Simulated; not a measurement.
A set of 12 reactions (ligand exchange), with CCSD(T)/CBS values in kJ/mol:

```json
{"reaction": "`O[SiH2][CH2][GaH2]` + `[SiH3]P` → `O[SiH2]P[SiH3]` + `[CH3][GaH2]`", "ΔE": "11.3"}
{"reaction": "`[CH3][MgH]` + H–F → `[F][MgH]` + CH₄", "ΔE": "-202.8"}
{"reaction": "`C[CH]([SiH3])[GeH3]` + `[OH][GeH2][O][SiH3]` → `[SiH3][O][GeH2][O][SiH3]` + `C[CH2][GeH3]`", "ΔE": "-101.0"}
{"reaction": "`O[SiH](F)C[SiH3]` + `C[CH2][AlH][OH]` → `C[CH2][AlH][O][SiH3]` + `C[SiH](O)F`", "ΔE": "-108.0"}
{"reaction": "`[SiH3]CC1[SiH2][SiH2]1` + `N=CO` → `O/C=N/[SiH3]` + `CC1[SiH2][SiH2]1`", "ΔE": "-52.3"}
{"reaction": "`C=[C](Cl)[AlH][CH3]` + H₂Te → `[CH3][AlH][TeH]` + `C=CCl`", "ΔE": "-113.1"}
{"reaction": "`C[SiH](N)N` + CH₃NH₂ → `CN[SiH](N)N` + CH₄", "ΔE": "-73.1"}
{"reaction": "`C[N](C)[Y]([OH])[O][SiH3]` + `O[SiH2][AlH2]` → `[AlH2][SiH2]O[SiH3]` + `C[N](C)[Y]([OH])[OH]`", "ΔE": "11.5"}
{"reaction": "`CC([SiH3])=S` + `C=CCS` → `C=CCS[SiH3]` + `CC=S`", "ΔE": "-68.1"}
{"reaction": "`C[Si@H](O)[Si@H](O)F` + CH₃OH → `CO[SiH](O)F` + `C[SiH2]O`", "ΔE": "-139.7"}
{"reaction": "`F[SiH](F)N[SiH](Cl)Cl` + H–F → `F[SiH](F)F` + `N[SiH](Cl)Cl`", "ΔE": "-76.4"}
{"reaction": "`C[SiH]([SiH3])[SiH3]` + CH₃OH → `CO[SiH](C)[SiH3]` + SiH₄", "ΔE": "-83.1"}
```

Calculated with an electronic-structure code (gas phase, PBE0-D4/def2-TZVP geometries, no zero-point term in ΔE). CCSD(T)/CBS is the MP2 limit (def2-TZVPP, def2-QZVPP) plus CCSD(T) − MP2 in def2-TZVPP, frozen cores. This one scheme is used for every species. Functionals use def2-TZVPP. B3LYP here is the variant with VWN-RPA as its local correlation; programs differ in this. def2 core potentials past Kr. For Ga, Ge, Mg, Te, Y outer-core shells are correlated without core-valence functions, which leaves a few kJ/mol of doubt a bond. Scalar relativity is left out up to krypton. One conformer a species, not always the lowest. Close contacts that the SMILES don't draw, and that count in the energies: Ga···O 2.24 Å in `O[SiH2][CH2][GaH2]`.

Give the mean, mean absolute and largest difference (level minus CCSD(T)/CBS, kJ/mol) for: PBE-D4, PBE0-D4, ωB97X-V, B2PLYP, PBE, B3LYP, HF/def2-TZVPP, SCS-MP2/def2-TZVPP, CCSD/def2-TZVPP, CCSD(T)/def2-TZVPP, HF/def2-QZVPP, MP2/def2-QZVPP, SCS-MP2/def2-QZVPP, HF/CBS(def2). (Best estimate.)

The program gave:
```
             level   mean  mean absolute  largest
            PBE-D4    6.7            8.5     28.5
           PBE0-D4    4.0            6.2     18.3
           ωB97X-V   -0.6            2.4     -6.4
            B2PLYP   -4.3            4.9    -11.1
               PBE    5.2            8.5     25.6
             B3LYP   -4.5            6.0    -16.4
     HF/def2-TZVPP  -13.8           13.8    -28.8
SCS-MP2/def2-TZVPP   -3.7            4.8    -11.7
   CCSD/def2-TZVPP   -1.1            3.1     -5.4
CCSD(T)/def2-TZVPP    0.7            1.9      4.5
     HF/def2-QZVPP  -14.9           15.0    -30.8
    MP2/def2-QZVPP   -2.7            2.7     -8.0
SCS-MP2/def2-QZVPP   -4.5            4.6    -11.1
      HF/CBS(def2)  -15.1           15.2    -31.1
```

The largest T1 diagnostic in the set is 0.016, for `CC=S` (customary mark 0.02).

CCSD(T)/CBS is a level of theory with its own doubt, and the functionals carry their triple-zeta basis error, so these figures describe this set and don't rank the functionals.

Wall times of runs on species here (2 to 17 atoms): PBE-D4/def2-TZVPP single point (45 runs), 0.2 to 7.5 s each on 2 to 8 threads, plus one NVIDIA H100 GPU for 6 of the runs; PBE0-D4/def2-TZVPP single point (45 runs), 0.15 to 9 s each on 2 to 8 threads, plus one NVIDIA H100 GPU for 6 of the runs; CCSD(T)/def2-QZVPP single point (12 runs), 0.75 s to 9.2 min each on 2 to 4 threads, plus one NVIDIA H100 GPU for 3 of the runs; MP2/def2-QZVPP single point (33 runs), 3.2 to 50 s each on 2 to 8 threads, plus one NVIDIA H100 GPU for 8 of the runs; CCSD(T)/def2-TZVPP single point (45 runs), 0.25 s to 8.8 min each on 2 to 8 threads, plus one NVIDIA H100 GPU for 9 of the runs; PBE0-D4/def2-TZVP vibrational analysis (33 runs), 1.2 s to 3.8 min each on 2 to 8 threads, plus one NVIDIA H100 GPU for 3 of the runs. They ran on various AMD EPYC, Arm Neoverse and Intel Xeon processors (where recorded). Some hosts and some GPUs were shared with other jobs. The program was a development build.
